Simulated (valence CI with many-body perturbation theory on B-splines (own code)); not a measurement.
## E1 line list for Cm⁸⁹⁺

Level of theory: configuration interaction combined with many-body perturbation theory (CI+MBPT): five valence electrons over a frozen Dirac-Fock core [He], a basis of 9 s, 9 p, 8 d, 6 f, 3 g, 1 h functions for each j, with the one-electron correlation potential Σ1, the two-electron term Σ2, the three-electron term Σ3, Breit, model QED; selected CI, second order for the rest (own B-spline code, finite nucleus).

The last digits are not significant, and no measured levels were compared; by estimate large intervals hold to a few tenths of a per cent, small ones and those within an open d or f shell to about a per cent. Among the levels kept, up to 1400 cm⁻¹ of a level comes from second order outside the variational space, and about a tenth of that is noise between levels of different J, which matters for small intervals.

Lines 201 to 250 of 262 in falling wavelength, among levels below 1625.8 Ry, chosen from the strongest by gf and those to the six lowest levels. Wavelengths and rates use the calculated energies. Electric multipoles are in the length gauge, E1 and E2 with the static RPA response of the core. Weak lines are less certain than strong ones. Lines between different terms over intervals too small for the method are left out, as are lines whose strength nearly cancels. The highest levels of a list are the least certain.

Levels are named by their leading jj configuration (3d3/2^4 stands for four electrons in 3d with j = 3/2), which in mixed levels can hold well under half, so a name can repeat and another be missing. Letters in brackets count levels of one name in rising energy.

```tsv
λ vac (Å)	Upper	Lower	A (s⁻¹)	S (a.u.)
0.7437	(2s 2p1/2^2 2p3/2 3p3/2) J=1/2 [a]	(2s^2 2p1/2 2p3/2^2) J=1/2	7.03e+14	2.85e-04
0.7435	(2s^2 2p1/2 2p3/2 3d5/2) J=1/2	(2s^2 2p1/2 2p3/2^2) J=1/2	3.69e+15	1.50e-03
0.7433	(2s^2 2p1/2 2p3/2 3d5/2) J=7/2 [a]	(2s^2 2p1/2 2p3/2^2) J=5/2	1.43e+13	2.33e-05
0.7432	(2s 2p1/2^2 2p3/2 3d5/2) J=5/2	(2s 2p1/2^2 2p3/2^2) J=5/2	3.28e+15	3.98e-03
0.7430	(2s 2p1/2^2 2p3/2 3d5/2) J=7/2	(2s 2p1/2^2 2p3/2^2) J=5/2	5.90e+15	9.55e-03
0.7429	(2s^2 2p1/2^2 3d5/2) J=5/2	(2s^2 2p1/2^2 2p3/2) J=3/2	4.35e+15	5.29e-03
0.7424	(2s 2p1/2^2 2p3/2 3d5/2) J=3/2	(2s 2p1/2^2 2p3/2^2) J=5/2	5.94e+14	4.80e-04
0.7421	(2s^2 2p1/2 2p3/2 3d5/2) J=3/2 [a]	(2s^2 2p1/2 2p3/2^2) J=5/2	2.04e+14	1.64e-04
0.7418	(2s 2p1/2^2 2p3/2 3p3/2) J=7/2	(2s^2 2p1/2 2p3/2^2) J=5/2	3.27e+14	5.27e-04
0.7418	(2s^2 2p1/2 2p3/2 3d5/2) J=5/2 [a]	(2s^2 2p1/2 2p3/2^2) J=5/2	1.62e+15	1.96e-03
0.7413	(2s 2p1/2^2 2p3/2 3p3/2) J=3/2 [a]	(2s^2 2p1/2 2p3/2^2) J=5/2	1.15e+13	9.23e-06
0.7412	(2s^2 2p1/2 2p3/2 3d5/2) J=5/2 [b]	(2s^2 2p1/2 2p3/2^2) J=5/2	1.52e+15	1.83e-03
0.7412	(2s^2 2p1/2 2p3/2 3d5/2) J=3/2 [a]	(2s^2 2p1/2 2p3/2^2) J=3/2	2.24e+15	1.80e-03
0.7409	(2s^2 2p1/2 2p3/2 3d5/2) J=5/2 [a]	(2s^2 2p1/2 2p3/2^2) J=3/2	2.20e+15	2.65e-03
0.7406	(2s^2 2p1/2 2p3/2 3d5/2) J=7/2 [b]	(2s^2 2p1/2 2p3/2^2) J=5/2	6.74e+15	1.08e-02
0.7404	(2s 2p1/2^2 2p3/2 3p3/2) J=3/2 [a]	(2s^2 2p1/2 2p3/2^2) J=3/2	6.34e+14	5.08e-04
0.7404	(2s^2 2p1/2 2p3/2 3d5/2) J=5/2 [b]	(2s^2 2p1/2 2p3/2^2) J=3/2	3.70e+15	4.44e-03
0.7401	(2s 2p1/2^2 2p3/2 3p3/2) J=5/2 [a]	(2s^2 2p1/2 2p3/2^2) J=5/2	2.85e+14	3.42e-04
0.7400	(2s^2 2p1/2 2p3/2 3d5/2) J=3/2 [b]	(2s^2 2p1/2 2p3/2^2) J=5/2	4.85e+14	3.88e-04
0.7392	(2s 2p1/2^2 2p3/2 3p3/2) J=5/2 [a]	(2s^2 2p1/2 2p3/2^2) J=3/2	9.66e+14	1.16e-03
0.7391	(2s^2 2p1/2 2p3/2 3d5/2) J=3/2 [b]	(2s^2 2p1/2 2p3/2^2) J=3/2	1.14e+13	9.11e-06
0.7391	(2s 2p1/2^2 2p3/2 3p3/2) J=1/2 [a]	(2s^2 2p1/2 2p3/2^2) J=3/2	5.92e+13	2.36e-05
0.7389	(2s^2 2p1/2 2p3/2 3d5/2) J=1/2	(2s^2 2p1/2 2p3/2^2) J=3/2	3.51e+14	1.40e-04
0.7385	(2s 2p1/2^2 2p3/2 3p3/2) J=3/2 [b]	(2s^2 2p1/2 2p3/2^2) J=1/2	6.36e+12	5.06e-06
0.7381	(2s 2p1/2^2 2p3/2 3p3/2) J=1/2 [b]	(2s^2 2p1/2 2p3/2^2) J=1/2	6.96e+13	2.76e-05
0.7359	(2s 2p1/2^2 2p3/2 3p3/2) J=5/2 [b]	(2s^2 2p1/2 2p3/2^2) J=5/2	1.40e+13	1.65e-05
0.7351	(2s 2p1/2^2 2p3/2 3p3/2) J=5/2 [b]	(2s^2 2p1/2 2p3/2^2) J=3/2	4.67e+13	5.50e-05
0.7348	(2s 2p1/2^2 2p3/2 3p3/2) J=3/2 [b]	(2s^2 2p1/2 2p3/2^2) J=5/2	4.80e+12	3.76e-06
0.7339	(2s 2p1/2^2 2p3/2 3p3/2) J=3/2 [b]	(2s^2 2p1/2 2p3/2^2) J=3/2	1.47e+13	1.15e-05
0.7336	(2s 2p1/2^2 2p3/2 3p3/2) J=1/2 [b]	(2s^2 2p1/2 2p3/2^2) J=3/2	7.13e+12	2.78e-06
0.7301	(2s^2 2p1/2^2 4d3/2) J=3/2	(2s^2 2p1/2 2p3/2^2) J=1/2	3.04e+12	2.34e-06
0.7265	(2s^2 2p1/2^2 4d3/2) J=3/2	(2s^2 2p1/2 2p3/2^2) J=5/2	1.58e+11	1.20e-07
0.7204	(2s^2 2p1/2^2 4d5/2) J=5/2	(2s^2 2p1/2 2p3/2^2) J=5/2	2.32e+11	2.57e-07
0.7195	(2s^2 2p1/2^2 4d5/2) J=5/2	(2s^2 2p1/2 2p3/2^2) J=3/2	1.86e+12	2.05e-06
0.6351	(2s^2 2p1/2 2p3/2 3s) J=3/2 [a]	(2s^2 2p1/2^2 2p3/2) J=3/2	7.53e+13	3.81e-05
0.6346	(2s^2 2p1/2 2p3/2 3s) J=1/2	(2s^2 2p1/2^2 2p3/2) J=3/2	1.49e+14	3.76e-05
0.6346	(2s^2 2p1/2 2p3/2 3s) J=5/2	(2s^2 2p1/2^2 2p3/2) J=3/2	1.52e+14	1.15e-04
0.6342	(2s^2 2p1/2 2p3/2 3s) J=3/2 [b]	(2s^2 2p1/2^2 2p3/2) J=3/2	8.95e+13	4.51e-05
0.6145	(2s 2p1/2^2 2p3/2 3p1/2) J=5/2	(2s^2 2p1/2^2 2p3/2) J=3/2	1.66e+15	1.14e-03
0.6144	(2s 2p1/2^2 2p3/2 3p1/2) J=3/2 [a]	(2s^2 2p1/2^2 2p3/2) J=3/2	6.46e+14	2.96e-04
0.6106	(2s 2p1/2^2 2p3/2 3p1/2) J=1/2	(2s^2 2p1/2^2 2p3/2) J=3/2	1.67e+15	3.76e-04
0.6106	(2s 2p1/2^2 2p3/2 3p1/2) J=3/2 [b]	(2s^2 2p1/2^2 2p3/2) J=3/2	1.04e+15	4.66e-04
0.5834	(2s^2 2p1/2^2 4s) J=1/2	(2s^2 2p1/2^2 2p3/2) J=3/2	4.89e+14	9.58e-05
0.5830	(2s^2 2p1/2 2p3/2 3d3/2) J=5/2 [a]	(2s^2 2p1/2^2 2p3/2) J=3/2	1.02e+14	5.97e-05
0.5829	(2s^2 2p1/2 2p3/2 3d3/2) J=3/2 [a]	(2s^2 2p1/2^2 2p3/2) J=3/2	9.04e+14	3.53e-04
0.5826	(2s^2 2p1/2 2p3/2 3d3/2) J=1/2 [a]	(2s^2 2p1/2^2 2p3/2) J=3/2	2.64e+14	5.15e-05
0.5820	(2s^2 2p1/2 2p3/2 3d3/2) J=5/2 [b]	(2s^2 2p1/2^2 2p3/2) J=3/2	5.85e+15	3.42e-03
0.5818	(2s^2 2p1/2 2p3/2 3d3/2) J=3/2 [b]	(2s^2 2p1/2^2 2p3/2) J=3/2	5.20e+15	2.02e-03
0.5814	(2s^2 2p1/2 2p3/2 3d3/2) J=1/2 [b]	(2s^2 2p1/2^2 2p3/2) J=3/2	5.67e+15	1.10e-03
0.5738	(2s^2 2p1/2 2p3/2 3d5/2) J=3/2 [a]	(2s^2 2p1/2^2 2p3/2) J=3/2	8.63e+13	3.22e-05
```

Time and hardware: the calculation behind this took 2.7 min of wall time on one thread of AMD EPYC 7R43 (Zen 3). The host was shared, so the time is rough.
